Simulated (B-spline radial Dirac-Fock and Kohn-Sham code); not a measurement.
# Ionisation of each subshell: Cf⁷³⁺

System: Cf⁷³⁺, configuration [Ar] 3d7; nuclear rms radius 5.8435 fm (A = 251).

Calculated with a radial B-spline solver, using multi-electron Dirac-Fock with separately optimised hole states, Breit and Lamb-shift corrections added in first order. Correlation and solid-state effects are left out. Energies are counted from the vacuum level.

All terms are in eV, carry their sign (relaxation lowers the binding energy) and add up to the binding energy; ⟨r⟩ is the mean radius of the orbital in the initial state.

```tsv
subshell	−ε (Koopmans)	relaxation	Gaunt	retardation	QED	binding energy	⟨r⟩ (bohr)
1s	141536.7	-55.93	-660.71	63.50	-322.29	140561.3	0.012
2s	31630.8	-17.75	-84.57	6.67	-56.37	31478.8	0.051
2p1/2	30765.3	-22.64	-139.43	11.80	-6.65	30608.3	0.041
2p3/2	25446.5	-16.97	-84.89	20.67	-8.15	25357.1	0.052
3s	11799.5	-2.66	-20.35	1.92	-14.24	11764.1	0.130
3p1/2	11426.6	-3.41	-32.37	2.60	-2.32	11391.1	0.121
3p3/2	10077.6	-2.34	-19.87	5.18	-2.64	10057.9	0.138
3d	9408.5	-3.25	-12.45	1.93	0.20	9395.0	0.123
```

For the deepest level, K (1s), the Breit terms make up -0.425 % of the binding energy, QED -0.229 % and orbital relaxation -0.040 %.

Spin-orbit splittings: 2p 5251.2 eV, 3p 1333.1 eV.

Going to the tabulated ground configuration of the next ion removes an electron from M4,5 (3d), computed at 9395.0 eV. NIST lists 9290 ± 90 eV as the ionisation energy of this species (theoretical), -104.95 eV from the computed value. Where a p, d or f shell is open in either ion the computed value averages over both j values and all terms, while the table refers to the lowest levels; that difference holds spin-orbit splitting (largest in heavy or highly charged ions), term energies where several electrons share open shells, and correlation, and it can reach 10 % or more.
